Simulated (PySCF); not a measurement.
Someone meant to run CASSCF(6,5)/STO-3G in PySCF on C2H7Sb (SMILES [CH3][SbH][CH3]), singlet, geometry from GFN2-xTB (all electrons, no relativity).

The PySCF input:
```python
from pyscf import gto, scf, mcscf
import numpy

mol = gto.M(
    atom='''
Sb   -0.15700616   -0.22770019    0.29229041
H    -0.84819934   -1.24264275   -0.89840329
C    -0.84289867    1.55354478   -0.72647581
H    -0.59500812    1.49643892   -1.78027621
H    -0.36484457    2.42514410   -0.29313831
H    -1.91613851    1.65322108   -0.61476696
C     1.75651243   -0.22726542   -0.71746859
H     1.61870682   -0.02013772   -1.77260547
H     2.23653019   -1.19169821   -0.60037756
H     2.39458494    0.53470814   -0.28357662
''',
    basis='sto-3g',
    verbose=3,
)

mf = scf.RHF(mol)
mf.kernel()
mc = mcscf.CASSCF(mf, 5, 6)
mc.fix_spin_(ss=0.0)
mc.max_cycle_macro = 1
mc.kernel()
occ = numpy.linalg.eigvalsh(mc.fcisolver.make_rdm1(mc.ci, mc.ncas, mc.nelecas))[::-1]
ss = mc.fcisolver.spin_square(mc.ci, mc.ncas, mc.nelecas)[0]
print('natural occupations', occ.round(4), ' <S^2>', round(ss, 4))
```

It wrote (shortened):

```
converged SCF energy = -6330.2590451825
CASSCF energy = -6330.28570020680
CASCI E = -6330.28570020680  E(CI) = -6.33453439420555  S^2 = 0.0000000
natural occupations [1.9911 1.9754 1.9739 0.0329 0.0266]  <S^2> 0.0
```

### Question
What went wrong, and how is it mended?

### Answer
max_cycle_macro is too small. The orbital optimisation stops after one macro iteration, unconverged, at -6330.28570 Eh. The lines shown give no warning, and the occupations and <S^2> look normal: check `mc.converged`. Mend: leave the default.
```diff
 mc.fix_spin_(ss=0.0)
-mc.max_cycle_macro = 1
 mc.kernel()
```
The mended run converges to -6330.29241 Eh.
